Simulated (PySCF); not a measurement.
Computed with delta-SCF UKS SCAN, pcX-2 on the ionised atom, pcseg-1 elsewhere, spin-free X2C (PySCF). Geometries: PBE0-D3(BJ)/def2-SVP; isolated species, one conformer each. Values against the vacuum level. Spin–orbit coupling isn't in the SCF: each 2p doublet comes from a relaxed spin-free hole plus a matrix of the shell (mean-field spin–orbit coupling and the ground-state 2p splitting), with 2p3/2 averaged over its two sublevels.

Question: Order these sites by rising Si 1s binding energy.
A. Si1 in `[SiH3:1][O:2][SiH2:3][CH2:4][GeH3:5]`
B. Si5 in `[CH3:1][O:2][GeH2:3][SiH2:4][SiH3:5]`
C. Si2 in `[CH3:1][Si@@H:2]([GeH3:3])[O:4][SiH3:5]`

Answer: B (1846.30 eV), C (1846.93 eV), A (1847.43 eV).

The highest is bonded to O and 3 H, the lowest to 3 H and Si; the range is 1.13 eV.

Question: Order these sites by rising Si 2p3/2 binding energy.
A. Si3 in `[SiH3:1][O:2][SiH2:3][CH2:4][GeH3:5]`
B. Si5 in `[CH3:1][O:2][GeH2:3][SiH2:4][SiH3:5]`
C. Si5 in `[CH3:1][Si@@H:2]([GeH3:3])[O:4][SiH3:5]`

Answer: B (106.58 eV), A (107.22 eV), C (107.51 eV).

From the lowest up, the atoms are bonded to: 3 H and Si (106.58); O, C and 2 H (107.22); O and 3 H (107.51).

Question: Order these sites by rising C 1s binding energy.
A. C3 in `[BH2:1][CH2:2][C:3]([F:4])([F:5])[F:6]`
B. Carbon in `C[Si@@H]([GeH3])O[SiH3]`
C. Carbon in `[GeH2]([O]C)[SiH2][SiH3]`

Answer: B (290.24 eV), C (292.06 eV), A (298.25 eV).

From the lowest up, the atoms are bonded to: 3 H and Si (290.24); O and 3 H (292.06); 3 F and C (298.25).

Run times: 4 timed runs behind this (inputs of 10 to 15 atoms) needed 22 to 85 s of wall time each, on one thread of various Arm Neoverse processors (where recorded). Some hosts were shared with other jobs, which can slow a run.
